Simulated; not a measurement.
Sg+, configuration [Rn] 5f14 6d3 7s2. All-electron calculation, scalar-relativistic Kohn-Sham, Slater X-alpha with alpha = 0.913, spin-polarised, spherical densities, point nucleus; open shells are filled with parallel spins first (spin-orbit coupling, left out, can overturn this in heavy ions). Program: a radial shooting solver on a logarithmic mesh with Libxc functionals.

Unscreened Slater integrals over Kohn-Sham orbitals (eV). They are taken over the spin-up orbitals.

\begin{tabular}{lr}
integral & value \\ \hline
F0(6d,6d) & 12.124 \\
F2(6d,6d) & 6.4273 \\
F4(6d,6d) & 4.2753 \\
F0(6d,7s) & 10.282 \\
G2(6d,7s) & 3.8941 \\
F0(6d,5f) & 15.237 \\
F2(6d,5f) & 4.4103 \\
F4(6d,5f) & 2.1848 \\
G1(6d,5f) & 1.7425 \\
G3(6d,5f) & 1.4621 \\
G5(6d,5f) & 1.1482 \\
F0(6d,6p) & 14.146 \\
F2(6d,6p) & 6.7400 \\
G1(6d,6p) & 7.4026 \\
G3(6d,6p) & 4.6412 \\
F0(7s,7s) & 9.2957 \\
F0(7s,5f) & 11.799 \\
G3(7s,5f) & 0.56744 \\
F0(7s,6p) & 11.229 \\
G1(7s,6p) & 1.3392 \\
F0(5f,5f) & 29.152 \\
F2(5f,5f) & 14.697 \\
F4(5f,5f) & 9.7153 \\
F6(5f,5f) & 7.1841 \\
F0(5f,6p) & 21.168 \\
F2(5f,6p) & 8.6988 \\
G2(5f,6p) & 4.6902 \\
G4(5f,6p) & 3.6202 \\
F0(6p,6p) & 18.148 \\
F2(6p,6p) & 9.9394 \\
\end{tabular}

Derived for the open shells (J is the average intra-shell exchange parameter used in DFT+U). 6d: Racah B = F2/49 - 5 F4/441 = 0.08270 eV, C = 35 F4/441 = 0.3393 eV, C/B = 4.10, F4/F2 = 0.665, J = (F2 + F4)/14 = 0.7645 eV.

Timing: the run behind this needed 0.46 s of wall time on one thread (processor not recorded).
